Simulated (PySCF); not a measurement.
Bonds: Cu1-C2 1.908 Å, Cu1-C11 1.958 Å, C2-N3 1.351 Å, C2-N6 1.351 Å, N3-C4 1.377 Å, C4-C5 1.359 Å, C5-N6 1.377 Å, C11-F12 1.364 Å, C11-F13 1.364 Å, C11-F14 1.366 Å. N3 carries H7; C4 carries H8; C5 carries H9; N6 carries H10.

Geometry: PBE0-D3(BJ)/def2-SVP; GIAO absolute shieldings from PySCF, gas phase, non-relativistic, averaged over equivalent atoms.

At PBE0/pcSseg-1 (pcSseg-2 on Cu) (246 basis functions, 3.1 min wall time on 1 thread of an Intel Xeon, shared host):
| atoms | σ (ppm) |
| --- | --- |
| Cu1 | 1050.0 |
| C2 | 2.1 |
| C11 | 34.0 |
| C4/C5 | 63.6 |
| N3/N6 | 63.0 |
| H7/H10 | 22.61 |
| H8/H9 | 24.26 |
| F12/F13/F14 | 228.1 |

Q: Estimate the result of repeating the calculation with PBE/pcSseg-1 (pcSseg-2 on Cu).

A: 
```
      atoms  σ at PBE/pcSseg-1 (pcSseg-2 on Cu)  change
        Cu1                               807.4  -242.6
         C2                                 7.3    +5.2
        C11                                25.1    -8.9
      C4/C5                                62.6    -1.0
      N3/N6                                62.1    -0.9
     H7/H10                               22.80   +0.19
      H8/H9                               24.41   +0.15
F12/F13/F14                               203.4   -24.7
```

The largest change is at Cu1 (Cu bonded to 2 C). Cost: 246 basis functions, 2.9 min wall time on 1 thread of an Intel Xeon, shared host. The order of the carbon signals is the same at both levels.
